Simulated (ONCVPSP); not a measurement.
**Pseudopotential generation for polonium: ONCV, PBEsol, scalar-relativistic.**

polonium (Po), optimised norm-conserving Vanderbilt (ONCV), made with ONCVPSP 4.0.1 (PBEsol, scalar-relativistic). Core [Xe] 4f14, reference 5d10 6s2 6p3.5 (charge +0.5). Waves: 6s: rc 1.60 bohr, ncon 3, nbas 7, qcut 3.2 1/bohr, local; 6p: rc 2.10 bohr, ncon 3, nbas 7, qcut 4.1 1/bohr, 2 projectors, debl 3.7 Ha; 5d: rc 1.90 bohr, ncon 4, nbas 8, qcut 8.2 1/bohr, 3 projectors, debl 3.1 Ha. Local part: the s channel. Core correction: none.

All-electron outer shells of the reference configuration (PBEsol, scalar-relativistic, ld1.x):

```csv
shell,level (eV),outermost node (bohr),outermost maximum (bohr)
5s,-176.04,0.43,0.76
5p,-110.27,0.47,0.83
5d,-37.31,0.50,0.99
6s,-20.88,0.96,1.79
6p,-9.21,1.11,2.27
```

Problem. Estimate the cutoffs (Ha) at which the residual kinetic energy of the hardest occupied pseudo-wave falls to 1 and 0.1 mHa per electron.

Solution. 25 Ha and 45 Ha.

Problem. Does the potential have ghost states?

Solution. No bound ghost flagged; no localised positive-energy state flagged.

Problem. Tests: 5d10 6s2 6p4; 5d10 6s2 6p3; 5d10 6s2 6p2; 5d9 6s2 6p4. Which has the largest error in its energy relative to the reference configuration, and how large is it?

Solution. 5d9 6s2 6p4, with -131 meV (all-electron minus pseudo) on +36.01 eV.

Timing: the ONCVPSP run behind this took 4.1 s of wall time on one thread (processor not recorded).
